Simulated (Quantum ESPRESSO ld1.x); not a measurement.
Pu+, 93 electrons, occupied as [Rn] 5f6 7s1. Calculated with ld1.x of Quantum ESPRESSO 7.5: scalar-relativistic Kohn-Sham, LDA (Slater exchange, Perdew-Zunger correlation), spin-polarised, spherical densities, point nucleus; open shells are filled with parallel spins first.

Normalised radial functions P(r) = r R(r), r in bohr:

```
   r/bohr * 6p down, o 5f up (the largest magnitude, 0.901, reaches the edge; | marks zero, & curves that meet)
 0.002235                             &
 0.003079                             &
  0.00424                             o*
 0.005838                             o*
 0.007976                             o *
  0.01098                             o *
  0.01513                             o  *
  0.02083                             o   *
  0.02869                             o    *
  0.03919                             o   *
  0.05397                             |&
  0.07433                         *   |  o
   0.1024                      *      |    o
    0.141                         *   |        o
   0.1926                             |   *        o
   0.2652                             |        *   o
   0.3652                             |*   o
   0.5029                 *   o       |
   0.6926        o         *          |
   0.9538  o                          |      *
    1.303     o                       |                       *
    1.794            o                |                        *
    2.471                   o         |               *
    3.403                        o    |     *
    4.687                           o |*
    6.403                            o*
    8.817                             &
    12.14                             &
```

6p down: eigenvalue -27.258 eV, 4 radial nodes at r = 0.0578, 0.164, 0.377, 0.851 bohr, <r> = 1.79 bohr, 90 % of the charge inside 2.60 bohr. 5f up: eigenvalue -9.248 eV, 1 radial node at r = 0.419 bohr, <r> = 1.40 bohr, 90 % of the charge inside 2.30 bohr.

Timing: the calculation behind this took 1.1 s of wall time on one thread of Intel Xeon at 2.6 GHz. The host was shared with other jobs, which can slow a run.
